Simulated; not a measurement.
The gradient vanishes at this geometry of [trisilylamine]+.

```xyz
13

Si     0.2386     1.5961     0.7442
N     -0.0103    -0.0406     0.0109
Si    -1.6599    -0.4807    -0.5885
Si     1.4104    -1.1517    -0.1337
H     -0.7829     2.4979     0.1479
H     -0.0209     1.3396     2.1992
H      1.6555     1.9722     0.4917
H     -1.6537     0.0659    -1.9862
H     -1.7789    -1.9599    -0.5537
H     -2.6226     0.2622     0.2713
H      1.9954    -0.7577    -1.4587
H      2.3283    -0.7977     0.9841
H      0.9011    -2.5461    -0.1283
```
Charge +1, spin multiplicity 2.

Q: Minimum or saddle, according to PBE/def2-TZVP, unrestricted?

A: First-order saddle, 73i cm⁻¹. Harmonic wavenumbers (cm⁻¹): 73i, 92, 133, 167, 172, 211 (the lowest ones). The lowest imaginary mode moves mainly H11, H8, H9, H13, H10. Stepping along it and relaxing lowers the energy by 0.45 kcal/mol: the bonds are kept (that point against this one: another conformation, H–Si–N–Si torsions 0/58° against 27/28/29/30°), and the point group is then C3h (minimum). At the final point <S²> = 0.75.
